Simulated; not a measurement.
Reactions of C₄H₉Al (`C=[C](C)[AlH][CH3]`).

Gas-phase electronic energies from the program, PBE0-D4/def2-TZVP geometries. CCSD(T)/CBS adds triple-zeta CCSD(T) − MP2 to the extrapolated MP2 energy (def2 sets, frozen cores). This one scheme is used for every species. Functionals use def2-TZVPP. For Se outer-core shells are correlated without core-valence functions, which leaves a few kJ/mol of doubt a bond. Scalar relativity is left out up to krypton. One conformer a species, not always the lowest. Close contacts that the SMILES don't draw, and that count in the energies: H···Al 1.94 Å in `B[Se][AlH][CH3]`; H···Al 1.98 Å in `[CH3][AlH][SiH2]S[SiH3]`.

```tsv
reaction	r2SCAN-D4 (eV)	PBE-D4 (eV)
`C=[C](C)[AlH][CH3]` + `B[SeH]` → `B[Se][AlH][CH3]` + `C=CC`	-1.35	-1.32
`C=[C](C)[AlH][CH3]` + `[SiH3]S` → `C=C(C)S[SiH3]` + `[CH3][AlH2]`	0.43	0.39
`C=[C](C)[AlH][CH3]` + `[NH2][AlH2]` → `[CH3][AlH][NH][AlH2]` + `C=CC`	-1.03	-0.95
`C=[C](C)[AlH][CH3]` + H₂O → `[CH3][AlH][OH]` + `C=CC`	-1.51	-1.39
`C=[C](C)[AlH][CH3]` + `FCS` → `[CH3][AlH][S]CF` + `C=CC`	-1.22	-1.18
`C=[C](C)[AlH][CH3]` + `F[SiH2]S[SiH3]` → `[CH3][AlH][SiH2]S[SiH3]` + `C=C(C)F`	1.63	1.41
`C=[C](C)[AlH][CH3]` + `OC=S` → `C=C(C)C(O)=S` + `[CH3][AlH2]`	-0.26	-0.23
`C=[C](C)[AlH][CH3]` + H₂S → `[CH3][AlH][SH]` + `C=CC`	-1.31	-1.25
`C=[C](C)[AlH][CH3]` + `O[SiH2][SiH](O)F` → `CO[SiH2][SiH](O)F` + `C=[CH][AlH][CH3]`	0.66	0.68
`C=[C](C)[AlH][CH3]` + `CNC=N` → `C/N=C/NC` + `C=[CH][AlH][CH3]`	0.25	0.25
```

Q: Give the CCSD(T)/CBS values in the same order. (Estimate.)

A: The calculation gave: -1.34, 0.43, -1.02, -1.45, -1.20, 1.85, -0.21, -1.27, 0.65, 0.24 eV.

Largest T1 diagnostic: 0.018, for `OC=S`.

Wall times of runs on species here (3 to 14 atoms): PBE-D4/def2-TZVPP single point (25 runs), 0.2 to 4.9 s each on 2 to 4 threads, plus one NVIDIA H100 GPU for one of the runs; PBE0-D4/def2-TZVP vibrational analysis (19 runs), 0.8 s to 8.5 min each on 2 to 4 threads. They ran on various AMD EPYC, Arm Neoverse and Intel Xeon processors (where recorded). Some hosts and some GPUs were shared with other jobs. The program was a development build.
